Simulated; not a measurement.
Question: Bh3.25+, configuration [Rn] 5f14 6d2.75 7s1 (fractional occupations, a model configuration). Calculated with a radial shooting solver on a logarithmic mesh with Libxc functionals: Dirac Kohn-Sham, PBE, spin-unpolarised, spherical densities, finite nucleus; open shells are shared between the two j in proportion to 2j + 1; Fermi nuclear charge, rms radius 5.97 fm (estimated from 0.836 A^(1/3) + 0.57 fm). Some entries of the table are withheld. Estimate them.

orbital  occ.  eigenvalue (Ry)  <1/r> (bohr^-1)
1s1/2       2        -12441.94            166.1
2s1/2       2        -2474.506              (1)
2p1/2       2        -2405.406            44.12
2p3/2       4        -1788.719            27.22
3s1/2       2        -655.6739            15.53
3p1/2       2        -622.4436            15.52
3p3/2       4        -474.9213            11.02
3d3/2       4        -422.8117            10.92
3d5/2       6        -396.1824            10.19
4s1/2       2              (2)            6.637
4p1/2       2              (3)            6.548
4p3/2       4              (4)            5.015
4d3/2       4        -101.4808            4.846
4d5/2       6        -94.50778            4.585
4f5/2       6        -61.63350            4.363
4f7/2       8        -59.62353            4.265
5s1/2       2        -46.87420            3.047
5p1/2       2        -39.94998            2.941
5p3/2       4        -28.62026            2.345
5d3/2       4        -18.51604            2.134
5d5/2       6        -16.87474            2.026
6s1/2       2         -9.60950            1.310
6p1/2       2         -7.31186            1.194
5f5/2       6         -5.29820            1.599
6p3/2       4         -5.23345           0.9447
5f7/2       8         -4.99671            1.556
6d3/2     1.1         -2.67580           0.7066
7s1/2       1         -2.53497           0.5285
6d5/2    1.65         -2.50755           0.6672

Answer: 
(1) 2s1/2 <1/r> (bohr^-1): 43.79
(2) 4s1/2 eigenvalue (Ry): -183.6690
(3) 4p1/2 eigenvalue (Ry): -167.6975
(4) 4p3/2 eigenvalue (Ry): -126.4615

Cost: the run behind this needed 0.22 s of wall time on one thread (processor not recorded).
